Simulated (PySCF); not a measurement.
In(H)3(PH3) (H6InP), SMILES P.[InH3] (of its parts, which are bonded in the computed structure), neutral, multiplicity 1.

Geometry: B3LYP-D3(BJ)/def2-TZVP. The def2 effective core potentials stand for the cores of In; spin–orbit coupling is left out.

Level of theory: B3LYP/def2-TZVPD (PySCF).

Symmetry labels are those of the subgroup Cs that the program uses (full group C3v).

Computed valence orbital energies around the gap with their symmetry:
```json
[
 {"orbital": "HOMO−7", "symmetry": "A\"", "energy (eV)": "-19.89"},
 {"orbital": "HOMO−6", "symmetry": "A'", "energy (eV)": "-18.78"},
 {"orbital": "HOMO−5", "symmetry": "A'", "energy (eV)": "-11.81"},
 {"orbital": "HOMO−4", "symmetry": "A\"", "energy (eV)": "-11.81"},
 {"orbital": "HOMO−3", "symmetry": "A'", "energy (eV)": "-11.59"},
 {"orbital": "HOMO−2", "symmetry": "A'", "energy (eV)": "-8.54"},
 {"orbital": "HOMO−1", "symmetry": "A\"", "energy (eV)": "-7.43"},
 {"orbital": "HOMO", "symmetry": "A'", "energy (eV)": "-7.43"},
 {"orbital": "LUMO", "symmetry": "A'", "energy (eV)": "-0.91"},
 {"orbital": "LUMO+1", "symmetry": "A'", "energy (eV)": "-0.40"},
 {"orbital": "LUMO+2", "symmetry": "A\"", "energy (eV)": "-0.40"},
 {"orbital": "LUMO+3", "symmetry": "A'", "energy (eV)": "-0.17"}
]
```
